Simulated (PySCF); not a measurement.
An unknown is described by computed data only.

Elements present: C, H and Si. Monoisotopic mass: 100.0708 u.

- 13C NMR: chemical shifts (computed TMS as zero) by class: 32.1 (1 C), 31.7 (1 C), 31.0 (1 C), 16.2 (1 C), 7.8 (1 C) ppm [GIAO B3LYP/pcSseg-1]
- NMR, other nuclei: isotropic shieldings of nuclei other than C and H, by class: 362 (1 Si) ppm [GIAO B3LYP/pcSseg-1]
- Valence photoelectron: vertical ionisation energy: 9.56 eV [ΔSCF wB97X-D/def2-SVPD]
- 1H NMR: chemical shifts (computed TMS as zero) by class: 4.83 (1 H), 4.41 (1 H), 2.60 (1 H), 1.66 (1 H), 1.46 (1 H), 1.37 (1 H), 1.31 (1 H), 1.04 (1 H), 0.93 (1 H), 0.91 (3 H) ppm [GIAO B3LYP/pcSseg-1]
- Rotational structure: rotational constants A, B, C: 5.548, 1.760, 1.445 GHz [PBE0-D3(BJ)/def2-SVP]
- Triplet: lowest triplet excitation (Tamm–Dancoff): 6.56 eV [TDA wB97X-D/def2-SVPD]
- UV, strongest line: among the 10 lowest singlet transitions: S7 at 8.33 eV (149 nm, f = 0.142) [TDDFT wB97X-D/def2-SVPD]
- Dipole: 0.44 D [wB97X-D/def2-SVPD]
- UV, first state: lowest singlet excitation: 6.98 eV (178 nm, f = 0.032) [TDDFT wB97X-D/def2-SVPD]

The electronic properties come from PySCF, for the isolated species, density fitting. Levels stand in brackets. The structure is a single PBE0-D3(BJ)/def2-SVP conformer in the gas phase; no vibrational or solvent corrections. NMR classes are plain means over equivalent atoms (diastereotopic ones count apart unless rotation or inversion swaps them), as if these changed places fast.

Question: Which formula fits the mass and the elements?

Answer: C5H12Si (calculated 100.0708). No other formula that holds each of these elements comes within 0.0003 u with a fitting electron parity and a possible valence count.

Question: Propose a structure and show how it fits.

Answer: Numbering: `[CH3:1][CH2:2][C@@H:3]1[CH2:4][CH2:5][SiH2:6]1`. Its formula, C5H12Si, gives 1 degree of unsaturation: 1 ring and 0 π bonds in the structure found. 5 carbons fall into 5 classes; from least to most shielded: four-membered-ring carbon [C4] (32.1 ppm), ring sp3 carbon bound to silicon [C3] (31.7 ppm), chain CH2 carbon [C2] (31.0 ppm), methyl carbon [C1] (16.2 ppm), ring sp3 carbon bound to silicon [C5] (7.8 ppm). Hydrogen classes from least to most shielded: 1 H on an SiH2 silicon, Si6 (4.83 ppm), 1 H on an SiH2 silicon, Si6 (4.41 ppm), 1 H on a four-membered-ring carbon, C4 (2.60 ppm), 1 H on a four-membered-ring carbon, C4 (1.66 ppm), 1 H on a chain CH2 carbon, C2 (1.46 ppm), 1 H on an sp3 carbon bound to silicon, C3 (1.37 ppm), 1 H on a chain CH2 carbon, C2 (1.31 ppm), 1 H on an sp3 carbon bound to silicon, C5 (1.04 ppm), 1 H on an sp3 carbon bound to silicon, C5 (0.93 ppm), 3 H on a methyl carbon, C1 (0.91 ppm). The other shieldings belong to: 362 ppm, SiH2 silicon [Si6]. The first electron is taken from the HOMO, whose largest Löwdin shares are 0.30 on an sp3 carbon bound to silicon, 0.20 on the SiH2 silicon, 0.13 on the four-membered-ring carbon and 0.06 on a methylene hydrogen. The optimised geometry has point group C1 and is an asymmetric top. Structure: `[SiH2]1CC[C@H]1CC`. Computed isomers that give other values at the same levels: `C=C[SiH2]CCC` (rotational constant A: 9.525 GHz; this holds for the one conformer computed); `C=CCCC[SiH3]` (rotational constant A: 11.271 GHz; this holds for the one conformer computed); `C=C[Si](C)(C)C` (13C chemical shifts (computed TMS as zero) by class: 150.1 (1 C), 139.3 (1 C), -1.6 (3 C) ppm). The assignments are read from this structure; whether some other isomer fits the data as well wasn't checked. The mirror image fits equally.

The values belong to the conformer `[CH3:1][CH2:2][C@@H:3]1[CH2:4][CH2:5][SiH2:6]1`: C1–C2–C3–C4 -63°.

Wall time of the runs with 18 atoms in the input: B3LYP/pcSseg-1 NMR shielding (2 runs), 37 to 45 s each; PBE0-D3(BJ)/def2-SVP geometry optimisation (3 runs), 34 s to 2.4 min each; TDDFT wB97X-D/def2-SVPD, 4.9 min. They ran on one thread of various Arm Neoverse and Intel Xeon processors (where recorded). Each time covers all that its run computed. Some hosts were shared, so the times are rough.
